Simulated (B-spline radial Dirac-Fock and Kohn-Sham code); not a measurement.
The K-LL Auger spectrum of Pa⁸¹⁺

System: Pa⁸¹⁺, configuration 1s2 2s2 2p6.

Input of the calculation (task.json; shells as n, l, electrons):

```json
{"items": [{
  "Z": 91,
  "q": 81,
  "cfg": [[1, 0, 2], [2, 0, 2], [2, 1, 6]],
  "A": 231,
  "rrms": 5.6995,
  "do": ["binding", "quiet", "double"]
}]}
```

Launch: `python xray_run.py task.json out`

Model: multi-electron Dirac-Fock with separately optimised hole states, Breit and Lamb-shift corrections added in first order. Program: a radial atomic solver. The two-hole levels come from diagonalising the Coulomb interaction among the jj configurations; intensities are independent-particle Coulomb rates. Kinetic energies are from the vacuum level. Electron correlation is not included. The rates lack the Breit term, which in heavy atoms raises K-L1L1 and K-L1L2. Labels follow the leading weight; the literature often keeps the label of the LS limit.

```csv
kinetic energy (eV),J,leading jj holes (weight),leading LS term (weight)
62582.3,0,L1L1 (1.00),¹S0 (1.00)
63253.5,1,L1L2 (1.00),³P1 (0.65)
63307.6,0,L1L2 (1.00),³P0 (1.00)
63825.8,0,L2L2 (1.00),³P0 (0.66)
66945.9,1,L1L3 (1.00),¹P1 (0.65)
67055.3,2,L1L3 (1.00),³P2 (1.00)
67606.6,2,L2L3 (1.00),¹D2 (0.67)
67639.3,1,L2L3 (1.00),³P1 (1.00)
71297.6,0,L3L3 (1.00),¹S0 (0.66)
71364.4,2,L3L3 (1.00),³P2 (0.67)
```

The intensity is shared as follows: 67606.6 eV 31.9 %, 63253.5 eV 21.9 %, 62582.3 eV 15.3 %, 66945.9 eV 10.9 %, 71364.4 eV 9.3 %, 63307.6 eV 3.9 %, 67055.3 eV 3.1 %, 63825.8 eV 2.5 %, 71297.6 eV 1.0 %, 67639.3 eV 0.2 %.

The strongest line, by its leading LS label ¹D2, lies at 67606.6 eV. The mean weight of the leading component is 1.00 in jj and 0.80 in LS coupling, so jj labels describe these levels better.
